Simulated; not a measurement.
A set of 12 reactions (ligand exchange), with CCSD(T)/CBS values in kJ/mol:

| reaction | ΔE |
| --- | --- |
| `[NH2][Zr]([NH2])([F])[F]` + H–F → `[NH2][Zr]([F])([F])[F]` + NH₃ | -111.9 |
| `O[SiH2]S[SiH2]F` + HCl → `F[SiH2]S[SiH2]Cl` + H₂O | -1.6 |
| `N[SiH](S)Cl` + CH₃NH₂ → `CN[SiH](N)S` + HCl | 38.4 |
| `C[S][Mg][OH]` + HCl → `[OH][Mg][Cl]` + CH₃SH | -86.2 |
| `C[SiH](O)[SiH3]` + `[OH][Ga]([Cl])[Cl]` → `[SiH3][O][Ga]([Cl])[Cl]` + `C[SiH2]O` | -103.8 |
| `C[CH2][Al]([F])[Br]` + H–F → `C[CH2][Al]([F])[F]` + HBr | -18.1 |
| `C=C[SiH2][AlH2]` + `[OH][AlH][SiH3]` → `[AlH2][SiH2][O][AlH][SiH3]` + `C=C` | -150.4 |
| `[SiH3][SiH2][O][SnH3]` + `OC(F)(F)F` → `FC(F)(F)O[SiH3]` + `[SiH3][O][SnH3]` | -87.4 |
| `CN([SiH3])[SiH2]F` + `N=C([SiH3])S` → `N=C([SiH3])S[SiH3]` + `CN[SiH2]F` | 1.5 |
| `C[SiH](O)[SiH3]` + CH₃OH → `CO[SiH](C)[SiH3]` + H₂O | -6.2 |
| `[AlH2][O]CS` + `C[NH][AlH2]` → `C[N]([AlH2])[AlH2]` + `OCS` | 79.6 |
| `[SiH3]N[SiH3]` + `O[Si](F)(Cl)O[SiH3]` → `F[Si](Cl)(O[SiH3])O[SiH3]` + `N[SiH3]` | -52.2 |

Program: an electronic-structure code. Geometries: PBE0-D4/def2-TZVP. ΔE: electronic, gas phase. CCSD(T)/CBS is the MP2 limit (def2-TZVPP, def2-QZVPP) plus CCSD(T) − MP2 in def2-TZVPP, frozen cores. This one scheme is used for every species. DFT in def2-TZVPP. B3LYP here is the variant with VWN-RPA as its local correlation; programs differ in this. def2 core potentials past Kr. For Br, Ga, Mg, Sn, Zr outer-core shells are correlated without core-valence functions, which leaves a few kJ/mol of doubt a bond. Scalar relativity is left out up to krypton. Each species was taken in one conformer, which may not be the lowest. Close contacts that the SMILES don't draw, and that count in the energies: H···Al 1.82 Å in `[AlH2][SiH2][O][AlH][SiH3]`; S···Al 2.54 Å in `[AlH2][O]CS`.

(1) Give the mean, mean absolute and largest difference (level minus CCSD(T)/CBS, kJ/mol) for: PBE-D4, r2SCAN-D4, PBE0-D4, B3LYP-D4, ωB97X-V, B3LYP, HF/def2-TZVPP, MP2/def2-TZVPP, SCS-MP2/def2-TZVPP, CCSD/def2-TZVPP, HF/def2-QZVPP, SCS-MP2/def2-QZVPP, HF/CBS(def2), MP2/CBS(def2). (An estimate is asked.)

The largest T1 diagnostic in the set is 0.017, for `[NH2][Zr]([F])([F])[F]` (customary mark 0.02).

CCSD(T)/CBS is a level of theory with its own doubt, and the functionals carry their triple-zeta basis error, so these figures describe this set and don't rank the functionals.

## Answers

(1) The calculation gave: 
```
             level  mean  mean absolute  largest
            PBE-D4   4.7            9.3     29.7
         r2SCAN-D4   0.0            6.4    -14.0
           PBE0-D4   3.2            7.1     19.5
          B3LYP-D4   0.0            3.7     10.1
           ωB97X-V  -0.2            3.7    -13.1
             B3LYP   1.3            7.2     26.2
     HF/def2-TZVPP  -2.5           15.2     44.1
    MP2/def2-TZVPP  -0.6            2.3     -8.7
SCS-MP2/def2-TZVPP  -1.5            5.2    -13.7
   CCSD/def2-TZVPP   0.1            4.0     10.1
     HF/def2-QZVPP  -3.6           16.1     42.6
SCS-MP2/def2-QZVPP  -2.0            4.7    -13.6
      HF/CBS(def2)  -3.8           16.3     42.4
     MP2/CBS(def2)  -1.1            2.8     -8.1
```

Wall times of runs on species here (2 to 15 atoms): PBE-D4/def2-TZVPP single point (43 runs), 0.2 to 12 s each on 2 to 4 threads, plus one NVIDIA H100 GPU for 3 of the runs; B3LYP-D4/def2-TZVPP single point (43 runs), 0.25 to 16 s each on 2 to 4 threads, plus one NVIDIA H100 GPU for 3 of the runs; wB97X-V/def2-TZVPP single point (43 runs), 0.4 to 17 s each on 2 to 4 threads, plus one NVIDIA H100 GPU for 3 of the runs; CCSD(T)/def2-QZVPP single point (12 runs), 0.75 to 87 s each on 2 to 4 threads, plus one NVIDIA H100 GPU for 3 of the runs; PBE0-D4/def2-TZVP relaxation (43 runs), 0.65 s to 4.3 min each on 2 to 4 threads, plus one NVIDIA H100 GPU for 4 of the runs; PBE0-D4/def2-TZVP vibrational analysis (35 runs), 0.8 s to 5 min each on 2 to 4 threads. They ran on various AMD EPYC, Arm Neoverse and Intel Xeon processors (where recorded). Some hosts and some GPUs were shared with other jobs. The program was a development build.
